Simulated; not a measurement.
Consider the isomerisation: `O[SiH](F)C[SiH3]` → `O[SiH2][SiH2]CF`.

Isolated molecules relaxed with PBE0-D4/def2-TZVP; ΔE leaves out vibrations. CCSD(T)/CBS is the MP2 limit (def2-TZVPP, def2-QZVPP) plus CCSD(T) − MP2 in def2-TZVPP, frozen cores. Functionals use def2-TZVPP. B3LYP here is the variant with VWN-RPA as its local correlation; programs differ in this. Each species was taken in one conformer, which may not be the lowest.

```json
{"level": "r2SCAN-D4", "ΔE (kcal/mol)": "69.2", "difference from CCSD(T)/CBS": "-2.2"}
{"level": "PBE0-D4", "ΔE (kcal/mol)": "66.2", "difference from CCSD(T)/CBS": "-5.2"}
{"level": "B3LYP-D4", "ΔE (kcal/mol)": "67.5", "difference from CCSD(T)/CBS": "-3.9"}
{"level": "ωB97X-V", "ΔE (kcal/mol)": "67.9", "difference from CCSD(T)/CBS": "-3.5"}
{"level": "B2PLYP", "ΔE (kcal/mol)": "70.0", "difference from CCSD(T)/CBS": "-1.4"}
{"level": "PBE", "ΔE (kcal/mol)": "62.6", "difference from CCSD(T)/CBS": "-8.8"}
{"level": "B3LYP", "ΔE (kcal/mol)": "66.8", "difference from CCSD(T)/CBS": "-4.6"}
{"level": "HF/def2-TZVPP", "ΔE (kcal/mol)": "71.4", "difference from CCSD(T)/CBS": "0.0"}
{"level": "MP2/def2-TZVPP", "ΔE (kcal/mol)": "75.0", "difference from CCSD(T)/CBS": "3.6"}
{"level": "SCS-MP2/def2-TZVPP", "ΔE (kcal/mol)": "72.9", "difference from CCSD(T)/CBS": "1.5"}
{"level": "CCSD(T)/def2-TZVPP", "ΔE (kcal/mol)": "70.8", "difference from CCSD(T)/CBS": "-0.6"}
{"level": "HF/def2-QZVPP", "ΔE (kcal/mol)": "72.0", "difference from CCSD(T)/CBS": "0.6"}
{"level": "MP2/def2-QZVPP", "ΔE (kcal/mol)": "75.6", "difference from CCSD(T)/CBS": "4.2"}
{"level": "SCS-MP2/def2-QZVPP", "ΔE (kcal/mol)": "73.5", "difference from CCSD(T)/CBS": "2.1"}
{"level": "HF/CBS(def2)", "ΔE (kcal/mol)": "72.1", "difference from CCSD(T)/CBS": "0.7"}
{"level": "MP2/CBS(def2)", "ΔE (kcal/mol)": "75.7", "difference from CCSD(T)/CBS": "4.3"}
{"level": "CCSD(T)/CBS", "ΔE (kcal/mol)": "71.4", "difference from CCSD(T)/CBS": "0"}
```

Largest T1 diagnostic among the species: 0.012.

From PBE to PBE0 (25 % exact exchange), in def2-TZVPP and without D4, ΔE moves by +3.2 kcal/mol.

CCSD(T)/CBS has its own doubt, a few kJ/mol and more with outer-core shells, so smaller differences from it don't rank the levels.

Wall-clock times of runs on species here (12 atoms): PBE0-D4/def2-TZVPP single point (2 runs), 3.8 to 5.5 s each; r2SCAN-D4/def2-TZVPP single point (2 runs), 6.5 to 7.5 s each; B3LYP-D4/def2-TZVPP single point (2 runs), 6.5 to 9 s each; MP2/def2-QZVPP single point (2 runs), 30 to 50 s each; PBE0-D4/def2-TZVP relaxation (2 runs), 54 to 72 s each; CCSD(T)/def2-TZVPP single point (2 runs), 4.4 to 4.8 min each. They ran on 4 threads of Arm Neoverse V1. The hosts were shared, and the program was a development build.
